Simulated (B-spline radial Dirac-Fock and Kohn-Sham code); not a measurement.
Binding energies of Np⁸¹⁺ at several levels of theory

System: neptunium as Np⁸¹⁺, configuration 1s2 2s2 2p6 3s2.

The density-functional columns are spherical, spin-unpolarised Dirac-Kohn-Sham results without Breit or QED terms: −ε is minus the orbital energy of the initial state and ΔSCF the difference of two total energies. The reference in the last column comes from Dirac-Fock energy differences between relaxed states, corrected for Breit and QED terms. All numbers are from a radial finite-basis atomic code, in eV; a selection of levels is shown. For the 1s level of heavy atoms much of the gap between ΔSCF and the reference is the Breit and QED part, -747.7 eV here; for other levels the error of the functional can be larger.

| level | LDA −ε | LDA ΔSCF | Dirac-Fock |
| --- | --- | --- | --- |
| 1s | 126869.9 | 127727.1 | 126974.2 |
| 2s | 30028.9 | 30241.3 | 30243.7 |
| 2p1/2 | 29395.4 | 29660.2 | 29513.2 |
| 2p3/2 | 25243.0 | 25458.5 | 25403.0 |
| 3s | 12279.9 | 12363.6 | 12317.9 |

For the outermost level NIST gives 12320 ± 160 eV (theoretical); the differences from it are LDA −ε -40.07, LDA ΔSCF +43.56, Dirac-Fock -2.12 eV.

Values without a named source are computed, but for edge energies of neutral atoms, which are taken from tables.
